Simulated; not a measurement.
Mt, 109 electrons, occupied as [Rn] 5f14 6d9 (a chosen configuration; the ground configuration is not known).

Method: scalar-relativistic Kohn-Sham, XLYP, spin-polarised, spherical densities, finite nucleus; open shells are filled with parallel spins first (spin-orbit coupling, left out, can overturn this in heavy ions); Fermi nuclear charge, rms radius 6.02 fm (estimated from 0.836 A^(1/3) + 0.57 fm); computed with a radial shooting solver on a logarithmic mesh with Libxc functionals.

Energy parts (hartree):
total: -43592.5927
kinetic: 56384.4647
electron-nucleus: -115009.9612
Hartree: 15684.0722
exchange-correlation: -651.1684

Orbitals (lengths in bohr, moments of r in powers of bohr):
| orbital | occ. | eigenvalue (hartree) | <r^4> | <r> | <r^2> |
|---|---|---|---|---|---|
| 1s up | 1 | -6559.384 | 7.403e-08 | 0.01033 | 0.0001548 |
| 1s down | 1 | -6559.384 | 7.403e-08 | 0.01033 | 0.0001548 |
| 2s up | 1 | -1317.288 | 9.185e-06 | 0.04335 | 0.002259 |
| 2s down | 1 | -1317.287 | 9.185e-06 | 0.04335 | 0.002259 |
| 2p up | 3 | -1008.958 | 0.00001057 | 0.04306 | 0.002285 |
| 2p down | 3 | -1008.957 | 0.00001057 | 0.04306 | 0.002285 |
| 3s up | 1 | -350.0608 | 0.0003256 | 0.1129 | 0.01464 |
| 3s down | 1 | -350.0605 | 0.0003256 | 0.1129 | 0.01464 |
| 3p up | 3 | -267.4426 | 0.0004639 | 0.1216 | 0.01721 |
| 3p down | 3 | -267.4423 | 0.0004639 | 0.1216 | 0.01721 |
| 3d up | 5 | -214.2478 | 0.0003715 | 0.1120 | 0.01464 |
| 3d down | 5 | -214.2471 | 0.0003715 | 0.1120 | 0.01464 |
| 4s up | 1 | -98.13373 | 0.006118 | 0.2409 | 0.06555 |
| 4s down | 1 | -98.13295 | 0.006118 | 0.2409 | 0.06555 |
| 4p up | 3 | -71.36701 | 0.009643 | 0.2683 | 0.08171 |
| 4p down | 3 | -71.36633 | 0.009643 | 0.2683 | 0.08171 |
| 4d up | 5 | -51.11091 | 0.01174 | 0.2770 | 0.08813 |
| 4d down | 5 | -51.11009 | 0.01174 | 0.2770 | 0.08813 |
| 4f up | 7 | -31.86958 | 0.01092 | 0.2639 | 0.08039 |
| 4f down | 7 | -31.86879 | 0.01092 | 0.2639 | 0.08039 |
| 5s up | 1 | -24.48621 | 0.09089 | 0.4785 | 0.2560 |
| 5s down | 1 | -24.48431 | 0.09089 | 0.4785 | 0.2560 |
| 5p up | 3 | -15.65669 | 0.1632 | 0.5508 | 0.3403 |
| 5p down | 3 | -15.65503 | 0.1632 | 0.5508 | 0.3403 |
| 5d up | 5 | -8.39079 | 0.2885 | 0.6250 | 0.4425 |
| 5d down | 5 | -8.38920 | 0.2883 | 0.6249 | 0.4425 |
| 5f up | 7 | -1.73247 | 0.8799 | 0.7766 | 0.7076 |
| 5f down | 7 | -1.72902 | 0.8738 | 0.7758 | 0.7058 |
| 6s up | 1 | -4.01700 | 1.763 | 1.001 | 1.116 |
| 6s down | 1 | -4.00967 | 1.756 | 0.9996 | 1.114 |
| 6p up | 3 | -1.77343 | 4.811 | 1.266 | 1.801 |
| 6p down | 3 | -1.75945 | 4.787 | 1.264 | 1.796 |
| 6d up | 5 | -0.16489 | 58.36 | 2.089 | 5.272 |
| 6d down | 4 | -0.14825 | 64.21 | 2.116 | 5.446 |

The highest occupied level is 6d down at -4.034 eV. Summed over all electrons, <r^2> = 80.96 bohr^2, which gives a Langevin (diamagnetic) susceptibility term of -64.1 x 10^-6 cm^3/mol. The electron density at the nucleus is 3.077e+07 e/bohr^3 (large components only).

The calculation behind this took 0.28 s (wall time) on one thread (processor not recorded).
